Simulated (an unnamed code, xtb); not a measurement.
One start, two levels: CH6F2Si2 (intended: SMILES F[SiH2][C@H](F)[SiH3]), every atom displaced at random, sigma 0.30 A.

```xyz
11

F     -0.2132     0.5641    -2.4491
Si    -1.0016     1.1019    -0.9508
C      0.2107     0.0867     0.5316
F      2.3633     1.3869     0.2844
Si    -0.0537    -1.8116     0.4741
H     -2.0574     0.8892    -0.8119
H     -0.4001     2.9914    -0.7665
H      0.2176     0.8631     1.5866
H      1.4831    -1.9592     1.4874
H     -1.4100    -2.0666     1.1333
H      0.8613    -2.0462    -0.5189
```
Charge 0, spin multiplicity 1.

With GFN2-xTB (xtb) the first stationary point (minimum) lies 265.1 kcal/mol below the start; the intended bonds are there; point group C1.

Question: What does PBE0/def2-TZVP, restricted as run in the unnamed code give from the same start?

Answer: The same connectivity: the first stationary point (minimum) lies 276.5 kcal/mol below the start; the intended bonds are there; point group C1.
Bonds (Å): F1–Si2 1.600, Si2–C3 1.880, Si2–H6 1.484, Si2–H7 1.481, C3–F4 1.406, C3–Si5 1.900, C3–H8 1.101, Si5–H9 1.484, Si5–H10 1.487, Si5–H11 1.482; angles (°): F1–Si2–C3 110.2, F1–Si2–H6 108.0, F1–Si2–H7 107.9, C3–Si2–H6 108.3, C3–Si2–H7 110.5, H6–Si2–H7 111.9, Si2–C3–F4 110.1, Si2–C3–Si5 115.8, Si2–C3–H8 106.6, F4–C3–Si5 108.8, F4–C3–H8 107.5, Si5–C3–H8 107.6, C3–Si5–H9 109.4, C3–Si5–H10 107.5 (the first ones only).  Bonds are judged by distance (1.2 times the sum of covalent radii, 1.32 for bridging hydrogen, 1.5 where pieces are held stiffly; atoms across a flat four-ring of two O, N, S or halogen bridges, and doubly bridged s-block atoms, are not joined).
